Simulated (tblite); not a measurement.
Compound: C8H10P (charge -1).
Cartesian coordinates in Å at the GFN2-xTB level; atoms count from 1:
```xyz
19
C8H10P angstrom
C     -2.4518   -1.3736    0.8498
C     -1.2760   -1.0151    0.3203
C     -0.9100    0.2670   -0.2061
C     -1.7760    1.3541   -0.3470
P     -1.0307    2.7617   -1.0221
C      0.4845    1.8871   -1.1156
C      0.3966    0.5935   -0.6626
C      1.5804   -0.3303   -0.6187
C      2.1835   -0.4070    0.7866
H     -3.2760   -0.6855    0.9372
H     -2.6289   -2.3751    1.2159
H     -0.4998   -1.7760    0.2809
H     -2.8221    1.3373   -0.0788
H      1.3901    2.3353   -1.5043
H      1.2947   -1.3376   -0.9431
H      2.3452    0.0332   -1.3135
H      2.4858    0.5865    1.1133
H      1.4443   -0.7827    1.4913
H      3.0565   -1.0635    0.8091
```

All values are computed: GFN2-xTB (tblite) harmonic vibrations without scaling, gas phase. The method is semi-empirical: single wavenumbers can be off by several per cent or more. One conformer, not necessarily the lowest.

Harmonic wavenumbers (cm⁻¹): 62.7, 107.4, 130.7, 188.6, 204.1, 217.5, 316.5, 330.6, 431.6, 473.8, 541.7, 553.2, 597.9, 676.0, 719.8, 749.2, 769.0, 778.1, 815.1, 893.5, 939.3, 988.1, 995.4, 1038.6, 1055.6, 1073.9, 1128.9, 1176.0, 1193.0, 1248.8, 1318.1, 1318.9, 1397.4, 1400.2, 1412.2, 1464.8, 1488.7, 1501.1, 1503.6, 1516.4, 1641.1, 2907.3, 2934.4, 2961.2, 2986.1, 3011.9, 3019.2, 3027.9, 3042.8, 3048.5, 3102.5.

A = 1618, B = 1319, C = 771.6 MHz; mass 137.052 u (most abundant isotopes); point group C1, symmetry number 1.

Task: Zero-point energy?

Result: ½Σν̃ = 33199 cm⁻¹ = 94.92 kcal/mol.

Task: Entropy at 500 K, 1 bar (ideal gas, RRHO, classical rotation)?

Result: Translation 43.25, rotation 31.20, vibration 45.31: S = 119.8 cal/(mol K).

Task: And Cp and H(500 K) − H(0)?

Result: Cp = 56.73 cal/(mol K), of which vibrations give 48.78 (their classical limit is 51 R = 101.3); H(500 K) − H(0) = 16.19 kcal/mol without the zero-point energy, 12.22 from vibrations.

Task: Which modes carry the vibrational entropy at 500 K?

Result: 62.7 cm⁻¹: 5.39; 107.4 cm⁻¹: 4.33; 130.7 cm⁻¹: 3.94; 188.6 cm⁻¹: 3.23; 204.1 cm⁻¹: 3.07; 217.5 cm⁻¹: 2.95 cal/(mol K); the other 45 give 22.40 together.

Task: Blend soft modes into free rotors: weight 1/[1 + (100 cm⁻¹/ν̃)⁴] for the oscillator and the rest for a rotor with moment μB/(μ + B), μ = h/(8π²ν), B = 10⁻⁴⁴ kg m². What vibrational entropy results?

Result: 43.23 cal/(mol K) in place of 45.31, which changes −T·S at 500 K by +1.04 kcal/mol.

Task: How do the functions run with temperature in this model?

Result: 
```tsv
T (K)	S (cal/(mol K))	Cp (cal/(mol K))	H − H(0) (kcal/mol)	G − H(0) (kcal/mol)	ln q(vib)
100	67.8	17.2	1.19	-5.59	1.12
200	82.8	27.1	3.40	-13.15	3.30
300	95.8	37.8	6.65	-22.09	5.63
800	150.7	74.8	36.17	-84.41	17.75
1000	168.3	82.5	51.94	-116.35	22.31
```

q(vib) and H(0) count from the zero-point level.

Hindered rotation and anharmonicity are outside this model. Other conformers, if any are populated, would add a mixing term that is left out. The structure is chiral; the term R ln 2 for an equal mix with its mirror image is left out.

Time: 0.77 s of wall time. Hardware: one thread, Intel Xeon Platinum 8488C (x86_64) (shared host). This covers the Hessian and the dipole derivatives.
